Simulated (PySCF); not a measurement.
TiF4(dth), C₄H₁₀F₄S₂Ti (singlet state).
Cartesian coordinates in Å at the PBE0-D3(BJ)/def2-SVP level; atoms count from 1:
```
atom  x, y, z in Å
Ti1   -1.5514   -1.5028   -0.0176
F2    -1.1794   -1.1276    1.6940
F3    -1.1528   -1.1526   -1.7266
S4     1.2006   -1.3116    0.1100
C5     1.7592   -1.4198   -1.5976
C6     1.3841    0.4573    0.4485
C7     0.5202    1.3834   -0.3879
S8    -1.2662    1.2453   -0.1271
C9    -1.4307    1.7811    1.5838
H10    2.7643   -0.9878   -1.7038
H11    1.8021   -2.4922   -1.8315
H12    1.0323   -0.9505   -2.2732
H13    2.4476    0.7175    0.3195
H14    1.1574    0.5552    1.5207
H15    0.6558    1.1957   -1.4637
H16    0.8081    2.4319   -0.2066
H17   -0.9895    1.0424    2.2652
H18   -2.5108    1.8255    1.7793
H19   -0.9984    2.7826    1.7184
F20   -3.2679   -1.2253   -0.0202
F21   -1.3712   -3.2318   -0.0133
```

The calculation used PBE0-D3(BJ)/def2-SVP geometry optimisation, gas phase (PySCF 2.14.0).

Q: Which atoms are bound to Ti1, and at what distances?

A: 6 atoms: F21 1.738 Å, F20 1.739 Å, F3 1.789 Å, F2 1.791 Å, S4 2.762 Å, S8 2.765 Å. The nearest atom not counted as bound is H17, at 3.46 Å (others tie with it).

Q: List the angles at Ti1.

A: 
```tsv
angle	degrees	distance of the outer atoms (Å)
S8–Ti1–F21	167.9	4.48
S4–Ti1–F20	166.6	4.47
F2–Ti1–F3	145.6	3.42
F20–Ti1–F21	105.1	2.76
F3–Ti1–F20	100.8	2.72
F2–Ti1–F21	100.6	2.72
F3–Ti1–F21	100.0	2.70
F2–Ti1–F20	100.0	2.70
S4–Ti1–F21	88.0	3.21
S8–Ti1–F20	86.7	3.18
S4–Ti1–S8	80.2	3.56
F3–Ti1–S4	79.0	2.99
F2–Ti1–S8	78.9	2.99
F3–Ti1–S8	75.2	2.88
F2–Ti1–S4	74.6	2.86
```

Q: Describe the arrangement about Ti1 in numbers.

A: The three widest angles are 167.9°, 166.6° and 145.6°, the others run from 74.6° to 105.1°. The Ti–F distances aren't all alike: 1.738 to 1.791 Å.

Q: What are the other bond lengths?

A: S4–C5, S8–C9 1.800 Å; S4–C6, C7–S8 1.810 Å; C6–C7 1.518 Å. (A selection.)

Q: Give some angles away from the centre.

A: Ti1–S4–C5 105.1°, Ti1–S4–C6 100.2°, C5–S4–C6 101.8°, S4–C6–C7 115.8°, Ti1–S8–C7 100.6°, Ti1–S8–C9 104.4°.

Q: What are the rotational constants (commonest isotopes, rigid rotor)?

A: A = 776.2, B = 712.4, C = 498.4 MHz: an asymmetric top.

Charge 0, singlet. Not checked by PBE0-D3(BJ)/def2-SVP frequencies.

The PBE0-D3(BJ)/def2-SVP geometry optimisation behind this (21 atoms in its input) took 6.2 min of wall time on 2 threads of AMD EPYC 7B13, with a peak memory of 1.5 GiB. The host was shared, so the time is rough.
